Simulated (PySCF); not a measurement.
SMILES C(C)([Te][CH]C)C, doublet (GFN2-xTB optimised geometry):

```
17

C     -0.713     2.008     0.849
C     -1.510     1.080     0.000
Te    -1.283    -0.982     0.000
C      0.911    -0.982     0.000
C      1.433    -0.294    -1.244
C      1.400    -2.413     0.098
H      0.303     1.650     0.996
H     -1.169     2.149     1.835
H     -0.665     2.991     0.377
H     -2.522     1.397    -0.207
H      1.230    -0.433     0.887
H      2.522    -0.238    -1.216
H      1.145    -0.848    -2.136
H      1.038     0.716    -1.325
H      2.489    -2.437     0.127
H      1.024    -2.895     0.999
H      1.072    -2.991    -0.764
```

Computed with unrestricted PBE0/def2-SVP, def2 effective core potentials past Kr (PySCF).

Question: What are the frontier orbital energies (α orbitals alone; a β orbital can be the lowest empty one) and the dipole moment?

Answer: HOMO-2 -7.99 eV, HOMO-1 -6.95 eV, HOMO -4.88 eV, LUMO -0.16 eV, LUMO+1 1.08 eV; dipole moment 1.29 D.

On the same geometry unrestricted PBE/def2-SVP, def2 effective core potentials past Kr (PySCF) gives HOMO-2 -6.84 eV, HOMO-1 -5.64 eV, HOMO -3.67 eV, LUMO -0.99 eV, LUMO+1 0.17 eV; dipole moment 1.23 D.
